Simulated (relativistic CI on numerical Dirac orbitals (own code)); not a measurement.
Electric-dipole transitions in Cn IX

Calculated at this level of theory: Dirac-Coulomb-Breit CI, separate exchange-only KLI orbitals for each configuration, a model potential for QED, unscaled Slater integrals (own radial code, finite nucleus).

Configurations in the expansion (outside the closed core [Xe] 4f14 5d10 5f14 6s2): 6p⁶6d⁴, 6p⁶6d³7s, 6p⁶6d³6f, 6p⁶6d³7p, 6p⁶6d²7s7p, 6p⁵6d⁵, 6p⁶6d²6f7s, 6p⁶6d³6g, 6p⁶6d³7d, 6p⁶6d³8s, 6p⁶6d³8p, 6p⁶6d²7s², 6p⁶6d6f7s², 6p⁶6d7s²7p, 6p⁶6d6g7s², 6p⁶6d7s²7d, 6p⁶6d²7p², 6p⁶6d7s7p², 6p⁶6d6f7p², 6p⁶6d7p³, 6p⁶6d6g7p², 6p⁶6d7p²7d. Double excitations out of closed p, d and f shells are left out; levels of such configurations are missing from the list, as are those of other unlisted configurations, and high levels can miss mixing partners.

```csv
λ vac (nm),Lower,Upper,A (s⁻¹),gf,Branching (%)
26.567,6p⁶6d⁴ ⁵D1 [2],6p⁶6d³6f ³F°2 [182],2.01e+10,1.06e+00,n/a
26.970,6p⁶6d⁴ ⁵D2 [3],6p⁶6d³6f ³F°3 [195],1.27e+10,9.69e-01,n/a
27.582,6p⁶6d⁴ ³F4 [4],6p⁶6d³6f ⁵I°5 [184],9.33e+09,1.17e+00,n/a
33.938,6p⁶6d⁴ ³G5 [22],6p⁶6d³7p ³F°4 [185],1.52e+10,2.36e+00,53.0
34.022,6p⁶6d⁴ ¹I6 [23],6p⁶6d³7p ³G°5 [189],1.26e+10,2.40e+00,39.2
34.453,6p⁶6d⁴ ³H4 [8],6p⁶6d³7p ³D°3 [130],1.14e+10,1.42e+00,43.5
34.698,6p⁶6d⁴ ¹I6 [23],6p⁶6d³7p ³H°6 [177],1.24e+10,2.90e+00,45.4
34.744,6p⁶6d⁴ ³H5 [11],6p⁶6d³7p ³G°4 [136],1.65e+10,2.68e+00,47.7
34.789,6p⁶6d⁴ ³F4 [17],6p⁶6d³7p ³D°3 [153],1.41e+10,1.79e+00,42.9
34.986,6p⁶6d⁴ ³H6 [12],6p⁶6d³7p ³G°5 [142],2.13e+10,4.31e+00,58.3
35.342,6p⁶6d⁴ ³F4 [4],6p⁶6d³7p ³G°3 [111],1.48e+10,1.94e+00,48.9
35.422,6p⁶6d⁴ ⁵D3 [5],6p⁶6d³7p ³F°2 [112],1.02e+10,9.64e-01,39.4
35.622,6p⁶6d⁴ ³G4 [15],6p⁶6d³7p ¹G°4 [140],9.40e+09,1.61e+00,35.2
41.142,6p⁶6d⁴ ⁵D3 [5],6p⁶6d³7p ³D°3 [88],4.56e+09,8.10e-01,41.6
42.034,6p⁶6d⁴ ³H5 [11],6p⁶6d³7p ³G°5 [104],4.46e+09,1.30e+00,29.6
42.315,6p⁶6d⁴ ⁵D1 [2],6p⁶6d³7p ³D°2 [81],4.38e+09,5.88e-01,40.4
42.702,6p⁶6d⁴ ³H4 [8],6p⁶6d³7p ⁵D°4 [96],7.23e+09,1.78e+00,51.5
42.759,6p⁶6d⁴ ³H6 [12],6p⁶6d³7p ³G°5 [104],4.89e+09,1.47e+00,32.4
43.347,6p⁶6d⁴ ³F4 [4],6p⁶6d³7p ³F°4 [85],9.19e+09,2.33e+00,65.9
43.596,6p⁶6d⁴ ³H6 [12],6p⁶6d³7p ³I°6 [100],5.17e+09,1.91e+00,62.5
43.653,6p⁶6d⁴ ³P0 [1],6p⁶6d³7p ³D°1 [67],7.95e+09,6.82e-01,76.1
43.763,6p⁶6d⁴ ⁵D2 [3],6p⁶6d³7p ³F°3 [83],4.62e+09,9.28e-01,39.0
43.953,6p⁶6d⁴ ⁵D2 [7],6p⁶6d³7p ³G°3 [91],4.56e+09,9.24e-01,41.7
44.195,6p⁶6d⁴ ³F4 [4],6p⁶6d³7p ³F°3 [83],3.66e+09,7.51e-01,30.9
49.337,6p⁶6d³7s ⁵F3 [34],6p⁶6d³7p ⁵G°4 [122],1.05e+10,3.44e+00,47.4
49.533,6p⁶6d³7s ⁵F4 [38],6p⁶6d³7p ⁵G°5 [132],1.04e+10,4.22e+00,56.1
49.673,6p⁶6d³7s ⁵F5 [49],6p⁶6d³7p ⁵G°6 [159],1.27e+10,6.10e+00,74.9
49.760,6p⁶6d³7s ³H6 [54],6p⁶6d³7p ³I°7 [183],1.25e+10,6.95e+00,92.8
50.079,6p⁶6d³7s ³G5 [40],6p⁶6d³7p ³H°6 [138],1.23e+10,6.01e+00,67.5
50.371,6p⁶6d³7s ⁵F4 [48],6p⁶6d³7p ⁵G°5 [156],9.99e+09,4.18e+00,52.0
```

Terms are leading LS components. Brackets give the number of a level in order of energy, since labels repeat. The list gives strong lines, with weight on those to low levels, without lines whose two gauges differ by over a factor of 2.5, among the lowest 200 of 2490 levels, so that lines to higher ones, which can be the strongest, are missing. Levels whose partners in the same complex of configurations lie outside the list can be far off, and so can their lines. Rates are taken at the computed energies, electric ones in the length gauge.

At this charge configurations can still be misplaced by up to about 7 % of their energy. Terms inside the open d or f shell come out 10 to 20 % too wide with unscaled integrals. Levels and lines within the n = 5 or 6 shells can be off by up to 10 % or somewhat more, and those that change n by about 2 %, since core polarisation is missing.

LS names give the leading component of a level, which can be under half, so a name can repeat, a term be missing and a line seem to break the LS rules.

The calculation behind this took 3.6 s of wall time on one thread of Arm Neoverse V2. The host was shared with other jobs, which can slow a run.
